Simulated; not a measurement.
Sc I, configuration [Ar] 3d1 4s2 (the NIST ground configuration). Calculated with a radial shooting solver on a logarithmic mesh with Libxc functionals: scalar-relativistic Kohn-Sham, PBE, spin-polarised, spherical densities, finite nucleus; open shells are filled with parallel spins first; Fermi nuclear charge, rms radius 3.5459 fm.

Unscreened Slater integrals over Kohn-Sham orbitals (hartree). They are taken over the spin-up orbitals.

integral      value
F0(3d,3d)   0.51630
F2(3d,3d)   0.22671
F4(3d,3d)   0.13890
F0(3d,4s)   0.29936
G2(3d,4s)  0.058520
F0(3d,3p)   0.61757
F2(3d,3p)   0.27670
G1(3d,3p)   0.34284
G3(3d,3p)   0.20359
F0(3d,3s)   0.63613
G2(3d,3s)   0.25347
F0(4s,4s)   0.24504
F0(4s,3p)   0.31652
G1(4s,3p)  0.018641
F0(4s,3s)   0.31854
G0(4s,3s)  0.012714
F0(3p,3p)   0.77402
F2(3p,3p)   0.38808
F0(3p,3s)   0.80424
G1(3p,3s)   0.53397
F0(3s,3s)   0.83824

Derived for the open shells (J is the average intra-shell exchange parameter used in DFT+U). 3d: Racah B = F2/49 - 5 F4/441 = 0.003052 hartree, C = 35 F4/441 = 0.01102 hartree, C/B = 3.61, F4/F2 = 0.613, J = (F2 + F4)/14 = 0.02612 hartree.

Time and hardware: the calculation behind this took 0.14 s on one thread (processor not recorded).
